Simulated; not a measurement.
Breaking the Se3–H4 bond in FHSeTe (SMILES F[Te][SeH]) (multiplicity 1 held, fragments rigid). Energies count from the point at 1.477 Å.
Geometry at that point (charge 0, multiplicity 1):
| atom | x (Å) | y (Å) | z (Å) |
|---|---|---|---|
| Te | 0.4218 | 0.2981 | 0.7323 |
| F | 1.5858 | 1.3313 | -0.4238 |
| Se | -1.0581 | -0.7511 | -0.9716 |
| H | -0.2320 | -1.9480 | -1.2318 |

```csv
level,energy at R = 4.728 Å (kcal/mol),cost
R-HF/def2-TZVPP,158.18,-
U-HF/def2-TZVPP,52.06,-
R-PBE/def2-TZVPP,89.86,×1
U-PBE/def2-TZVPP,62.45,-
U-B3LYP/def2-TZVPP,65.94,-
R-SCS-MP2/def2-TZVPP,73.62,-
U-SCS-MP2/def2-TZVPP,71.76,-
R-CCSD/def2-TZVPP,87.72,-
U-CCSD/def2-TZVPP,68.47,-
"CASSCF(4,3)/def2-TZVPP",66.25,-
"SC-NEVPT2 on CASSCF(4,3)/def2-TZVPP",68.17,-
"FIC-NEVPT4(SD) on CASSCF(4,3)/def2-TZVPP",70.41,-
"FIC-MRCISD on CASSCF(4,3)/def2-TZVPP",71.75,-
"FIC-MRCISD+Q on CASSCF(4,3)/def2-TZVPP",71.61,-
```

The rows run from 52.06 (U-HF/def2-TZVPP) to 158.18 kcal/mol (R-HF/def2-TZVPP). R-CCSD ends too high (87.72 kcal/mol, against 68.47 for U-CCSD and 71.61 for FIC-MRCISD+Q), which is a failure of coupled cluster on a closed-shell reference at a stretched bond and not the bond's true energy.

Restricted levels (R-, RO-) in cc, def2 and unpolarised 6-31G sets keep to the state of the molecule at rest. Unrestricted levels (U-) break spin symmetry where that is lower. Active spaces are followed from a long bond inwards. Levels need not reach the same state.

Cores are frozen in the correlated methods. Filled d and f shells under p-block atoms count as core.

Doubts at one or more of the structures used: a restricted determinant that unrestricted orbitals would lower (R-HF/def2-TZVPP, R-PBE/def2-TZVPP, R-SCS-MP2/def2-TZVPP, R-CCSD/def2-TZVPP); a spin-contaminated determinant (U-HF/def2-TZVPP, U-PBE/def2-TZVPP, U-B3LYP/def2-TZVPP, U-SCS-MP2/def2-TZVPP, U-CCSD/def2-TZVPP); other coupled-cluster roots lie near (R-CCSD/def2-TZVPP); active orbitals that take no part (CASSCF(4,3)/def2-TZVPP, SC-NEVPT2 on CASSCF(4,3)/def2-TZVPP, FIC-NEVPT4(SD) on CASSCF(4,3)/def2-TZVPP, FIC-MRCISD on CASSCF(4,3)/def2-TZVPP, FIC-MRCISD+Q on CASSCF(4,3)/def2-TZVPP).

The values were computed with Gaussian orbitals. Each number belongs to the level named beside it. In def2 rows elements past Kr take small-core potentials, without spin–orbit coupling.

Costs are rough ratios of core time to R-PBE/def2-TZVPP (about 5 s over the structures, on one shared machine); a dash marks a level with no comparable run of its own.
